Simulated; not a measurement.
Calculated with an electronic-structure code (gas phase, PBE0-D4/def2-TZVP geometries, no zero-point term in ΔE). CCSD(T)/CBS is the MP2 limit (def2-TZVPP, def2-QZVPP) plus CCSD(T) − MP2 in def2-TZVPP, frozen cores. Functionals use def2-TZVPP. For Ga outer-core shells are correlated without core-valence functions, which leaves a few kJ/mol of doubt a bond. Scalar relativity is left out up to krypton.

`C[CH](F)[GaH2]` + `BNC` → `B[NH][GaH2]` + `CC(C)F`  (formal exchange of groups at a Ga–C bond)

(1) Is it downhill or uphill in electronic energy at CCSD(T)/CBS, and by how much? (An estimate is asked.)

(2) What do these levels give: ωB97M-V, PBE, r2SCAN, r2SCANh, RPA@PBE/def2-TZVPP, MP2/def2-SVP? (Best estimate.)

Largest T1 diagnostic among the species: 0.013.

Results:

(1) The calculation gave: Downhill: ΔE = -130.8 kJ/mol.

(2) The program gave: ωB97M-V -126.2, PBE -113.3, r2SCAN -127.1, r2SCANh -128.9, RPA@PBE/def2-TZVPP -127.4, MP2/def2-SVP -137.6 kJ/mol.

From r2SCAN to r2SCAN0 (25 % exact exchange), in def2-TZVPP and without D4, ΔE moves by −4.2 kJ/mol. Leaving LDA and LC-ωPBE aside and taking each functional with its dispersion term where it has one, the values, not all of them listed here, spread over 20.5 kJ/mol, from PBE-QIDH to revPBE-D4. LDA lies −4.5 kJ/mol from PBE without D4.

Wall times of runs on species here (8 to 11 atoms): revPBE-D4/def2-TZVPP single point (4 runs), 0.75 to 2 s each; PBE0-D4/def2-TZVP vibrational analysis (4 runs), 28 s to 2 min each. They ran on 2 to 4 threads of Arm Neoverse V1 or Arm Neoverse V2 (where recorded). Some hosts were shared, and the program was a development build.
